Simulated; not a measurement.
Gas-phase electronic energies from the program, PBE0-D4/def2-TZVP geometries. CCSD(T)/CBS adds triple-zeta CCSD(T) − MP2 to the extrapolated MP2 energy (def2 sets, frozen cores). Functionals use def2-TZVPP. Elements past krypton have def2 core potentials. For Se, Te outer-core shells are correlated without core-valence functions, which leaves a few kJ/mol of doubt a bond. Scalar relativity is left out up to krypton. One conformer a species, not always the lowest. Close contacts that the SMILES don't draw, and that count in the energies: Se···Al 2.72 Å in `[OH][AlH][CH2][SeH]`.

Reaction (formal exchange of groups at the Se–C bond): `[OH][AlH][CH2][SeH]` + `CC[TeH]` → `CC([SeH])[TeH]` + `[CH3][AlH][OH]`

`[OH][AlH][CH2][SeH]`:

Z-matrix (Å, degrees):
```
Al
C 1 1.940
Se 1 2.721 2 47.3
O 1 1.701 2 115.4 3 -101.1
H 1 1.583 2 122.1 3 82.2
H 2 1.091 1 115.3 3 104.1
H 2 1.086 1 126.3 3 -111.4
H 3 1.470 1 85.1 2 102.4
H 4 0.955 1 122.8 2 169.3
```

`CC[TeH]`:

```xyz
9

C     0.050    0.210   -1.156
C     0.154    0.274    0.354
Te   -0.693   -1.508    1.226
H     0.591   -0.649   -1.560
H     0.479    1.111   -1.604
H    -0.989    0.139   -1.485
H    -0.396    1.122    0.758
H     1.191    0.332    0.683
H    -0.387   -1.030    2.784
```

`CC([SeH])[TeH]`:

Cartesian coordinates in Å:
```
C -0.831 0.598 -0.233
C 0.339 0.003 0.515
Se 1.949 -0.186 -0.578
Te -0.090 -1.934 1.358
H -1.095 -0.012 -1.099
H -1.706 0.675 0.417
H -0.580 1.601 -0.593
H 0.598 0.599 1.392
H 1.954 1.208 -1.066
H -0.538 -2.554 -0.113
```

`[CH3][AlH][OH]`:

```xyz
8

C    -1.079    0.254   -0.614
Al    0.527   -0.449    0.218
O     1.492    0.633    1.107
H    -1.028    0.164   -1.704
H    -1.237    1.307   -0.370
H    -1.966   -0.305   -0.299
H     0.993   -1.965    0.118
H     2.298    0.362    1.543
```

(1) Is it downhill or uphill in electronic energy at CCSD(T)/CBS, and by how much? (Best estimate.)

(2) What do these levels give: r2SCAN-D4, B97M-V, PBE0, r2SCANh, MP2/CBS(def2), CCSD/CBS(def2)? (An estimate is asked.)

Largest T1 diagnostic among the species: 0.011.

## Answers

(1) Computed: Uphill: ΔE = +4.8 kJ/mol.

(2) Computed: r2SCAN-D4 12.1, B97M-V 5.3, PBE0 12.5, r2SCANh 13.0, MP2/CBS(def2) -1.8, CCSD/CBS(def2) 5.8 kJ/mol.

The D4 term adds −4.2 kJ/mol with B3LYP and −2.2 kJ/mol with PBE0; it sums over pairs of atoms, weighted by their polarisabilities, and B3LYP, whose exchange is more repulsive, gets the larger term. In def2-TZVPP, CCSD(T) changes the Hartree–Fock value by −7.2 kJ/mol (the triples alone add −0.9 kJ/mol) and MP2 changes it by −13.8 kJ/mol. Leaving LDA and LC-ωPBE aside and taking each functional with its dispersion term where it has one, the values, not all of them listed here, spread over 9.3 kJ/mol, from BLYP-D4 to r2SCAN0-D4. LDA lies −4.1 kJ/mol from PBE without D4.

B3LYP here is the variant with VWN-RPA as its local correlation; programs differ in this.

Wall times of runs on species here (8 to 10 atoms): BLYP-D4/def2-TZVPP single point (4 runs), 2.1 to 4.2 s each; PBE0-D4/def2-TZVPP single point (4 runs), 2.5 to 8.5 s each; r2SCAN0-D4/def2-TZVPP single point (4 runs), 5 to 8 s each; B97M-V/def2-TZVPP single point (4 runs), 8.5 to 14 s each; PBE0-D4/def2-TZVP relaxation (4 runs), 19 to 64 s each; CCSD(T)/def2-TZVPP single point (4 runs), 38 s to 5.9 min each. They ran on 2 to 4 threads of AMD EPYC 7R43 or Arm Neoverse V1 (where recorded). Some hosts were shared, and the program was a development build.
